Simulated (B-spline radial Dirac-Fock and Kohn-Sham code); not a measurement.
## Cross section and asymmetry of the 5d3/2 subshell of Bk⁶⁺

System: berkelium as Bk⁶⁺, [Rn] 5f5. The computed 5d3/2 threshold is 226.7 eV; without correlation, outer thresholds are uncertain by 1 to 2 eV. With an open shell the threshold is an average over the terms of the final ion.

Model: independent-particle photoionisation in a Dirac-Hartree-Slater potential with a Latter tail, all multipoles, thresholds from Dirac-Fock ΔSCF. Program: a radial B-spline solver. Interchannel coupling and autoionising resonances are not included, so magnitudes near threshold are approximate.

Problem. How do σ and β run from threshold to 400 eV kinetic energy?

Solution. The cross section has a minimum of 0.092 Mb near 164 eV kinetic energy, a Cooper minimum, where a dipole matrix element changes sign; it needs a radial node in the bound orbital. It is largest at the lowest energy, 0.296 Mb. β ranges from -0.89 (at 163.6 eV) to 1.15.

```
kinetic energy (eV)  σ (Mb)      β
                1.5   0.296   0.71
                1.9   0.294   0.74
                2.3   0.291   0.78
                2.9   0.287   0.82
                3.7   0.283   0.87
                4.6   0.278   0.91
                5.7   0.272   0.96
                7.2   0.264   1.01
                9.0   0.254   1.06
               11.2   0.241   1.10
               14.0   0.227   1.13
               17.5   0.213   1.15
               21.9   0.201   1.15
               27.4   0.185   1.12
               34.2   0.167   1.03
               42.8   0.149   0.88
               53.5   0.133   0.65
               66.9   0.117   0.32
               83.7   0.105  -0.08
              104.7  0.0967  -0.48
              130.9  0.0927  -0.78
              163.6  0.0921  -0.89
              204.6  0.0932  -0.83
              255.8  0.0943  -0.66
              319.9  0.0943  -0.42
              400.0  0.0918  -0.15
```

Run: 6.9 s of CPU time on 1 thread of Neoverse-V1 (shared host), peak memory 0.43 GiB.
